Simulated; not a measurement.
`COB(N)O[SiH3]` + CH₃OH → `COB(N)OC` + silanol  (ligand exchange at a B–O bond)

Gas-phase electronic energies from the program, PBE0-D4/def2-TZVP geometries. CBS: MP2 limit from def2 TZ/QZ plus the TZ coupled-cluster correction, frozen cores. This one scheme is used for every species. Each species was taken in one conformer, which may not be the lowest.

```tsv
species	MP2/CBS(def2) energy (Eh)
`COB(N)O[SiH3]`	-561.87805
CH₃OH	-115.58363
`COB(N)OC`	-310.80704
`O[SiH3]`	-366.65375
```

Question: Work out ΔE.

Answer: ΔE = (-310.80704) + (-366.65375) − (-561.87805) − (-115.58363) = 0.00089 Eh = +2.3 kJ/mol. CCSD(T)/CBS gives +3.6 kJ/mol.

Largest T1 diagnostic among the species: 0.011.

In def2-TZVPP, CCSD(T) changes the Hartree–Fock value by −5.1 kJ/mol (the triples alone add −0.8 kJ/mol) and MP2 changes it by −6.3 kJ/mol.

Wall times of runs on species here: PBE0-D4/def2-TZVP relaxation (4 runs), 6 to 76 s each. They ran on 2 to 8 threads of AMD EPYC 7R13 or Arm Neoverse V1 (where recorded), plus one NVIDIA H100 GPU for one of the runs. Some shared hosts and GPUs; development build.
